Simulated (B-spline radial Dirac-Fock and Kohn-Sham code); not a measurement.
The computed values come from a radial B-spline solver: Dirac-Fock (average of configuration) total-energy differences with a finite nucleus, the Breit interaction including its frequency dependence, and self-energy and vacuum-polarisation corrections. Free atoms and ions in their tabulated ground configurations, energies from the vacuum level.

**Question.** Order these levels by binding energy, lowest first.
A. No⁴⁺ 4p1/2
B. Ta⁶⁺ 3d3/2
C. Pm⁷⁺ 3p1/2
D. Th⁴⁺ 4p1/2
E. Co²⁺ 2p3/2
F. Pr²⁺ 3d3/2

**Answer.** E (815.1 eV), F (967.4 eV), D (1221.6 eV), C (1591.2 eV), B (1892.7 eV), A (1954.0 eV).

**Question.** Order these levels by binding energy, lowest first.
A. Pu 6s
B. Kr⁺ 4p
C. Es⁺ 6p3/2
D. Fr³⁺ 6s
E. He⁺ 1s
F. Cm 6p1/2

**Answer.** B (24.15 eV), C (32.59 eV), F (39.50 eV), E (54.43 eV), A (56.23 eV), D (60.60 eV).
